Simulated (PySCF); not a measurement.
Computed with B3LYP-D3(BJ)/def2-TZVP // r2SCAN-D4/def2-SVP (PySCF). All species are isolated molecules in the gas phase. One relaxed conformer stands for a flexible species; it need not be the lowest. B3LYP has the VWN-RPA correlation part, as in Gaussian. 

Reference species: [Zr(OCH3)(Br)3] (neutral, multiplicity 1).

The charge on the central atom (Mulliken) is 1.42 e and the HOMO–LUMO gap comes out as 5.88 eV.

Changed species: [Zr(Br)4] (4 of 4 OCH3 replaced by Br; the reference has 3 of 4 OCH3 replaced by Br).

Question: What does the change do to the charge on the central atom (Mulliken) and HOMO–LUMO gap?

Answer: the charge on the central atom (Mulliken) falls by 0.17 e, to 1.25 e; the HOMO–LUMO gap drops by 0.33 eV, to 5.55 eV.
